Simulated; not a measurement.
Exchange energies: the exact (Fock) value of the Kohn-Sham orbitals and density-functional approximations, as 100 (|E| - |E exact|)/|E exact|, negative where the magnitude is too small. Species: Al3+ [Ne]; Ag [Kr] 4d10 5s1; Sr [Kr] 5s2; Ga30+ 1s1. All-electron calculation, non-relativistic Kohn-Sham, exchange-only PBE, spin-polarised, spherical densities, point nucleus. Program: a radial shooting solver on a logarithmic mesh with Libxc functionals. Every spin shell is full or empty, so the densities are truly spherical. Functionals are evaluated on that one density, not self-consistently.

| functional | Al3+ | Ag | Sr | Ga30+ |
|---|---|---|---|---|
| exact (hartree) | -17.3929 | -143.808 | -101.839 | -9.68113 |
| LDA | -8.62 | -4.92 | -5.42 | -14.22 |
| B88 | -0.01 | +0.08 | +0.06 | -0.86 |
| PBEsol | -3.74 | -2.26 | -2.48 | -6.33 |
| PW86 | +0.51 | -0.11 | +0.01 | -0.35 |
| OPTX | +0.01 | +1.21 | +0.92 | -0.60 |
| SOGGA | -3.80 | -2.28 | -2.50 | -6.55 |
| B86b | +0.04 | +0.05 | +0.06 | -1.14 |
| APBE | +0.57 | +0.38 | +0.42 | -0.55 |
| TPSS | +0.30 | -0.21 | -0.14 | +0.01 |
| r2SCAN | +0.14 | -0.05 | -0.05 | +0.01 |
| Tao-Mo | -0.02 | -0.74 | -0.69 | +0.01 |
| MVS | -0.10 | +0.10 | +0.03 | +0.01 |

Time and hardware: 4 timed runs behind this took 0.05 to 0.2 s of wall time each, on one thread (processor not recorded).
